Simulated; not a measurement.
Task: These are the eigenvalues of the occupied orbitals of an atom or ion with whole-number occupations (hartree). All-electron calculation, non-relativistic Kohn-Sham, SCAN, spin-unpolarised, spherical densities, point nucleus; meta-GGA in the generalised Kohn-Sham scheme. Program: a radial shooting solver on a logarithmic mesh with Libxc functionals.

| orbital | eigenvalue |
|---|---|
| 1s | -5456.428 |
| 2s | -984.4862 |
| 2p | -958.2202 |
| 3s | -265.0419 |
| 3p | -251.5512 |
| 3d | -226.3650 |
| 4s | -74.79529 |
| 4p | -68.12333 |
| 4d | -55.63154 |
| 4f | -38.15483 |
| 5s | -18.35731 |
| 5p | -15.43540 |
| 5d | -10.15014 |
| 5f | -3.45201 |
| 6s | -3.04199 |
| 6p | -2.09143 |
| 6d | -0.61259 |
| 7s | -0.27585 |
| 7p | -0.11521 |

Which element is it, and in what charge state? The configuration may be excited.

Result: Z = 111, roentgenium, charge 0: Rg in [Rn] 5f14 6d8 7s1 7p2. The list shows which subshells hold electrons but not how many an open one holds; the 1s level, -5456.4 hartree, gives Z - s = 104.5 by -(Z - s)^2/2, which with screening narrows Z to a few neighbours, and the depths of the outer levels then fix element, charge and occupations together.

The calculation behind this took 0.15 s of wall time on one thread (processor not recorded).
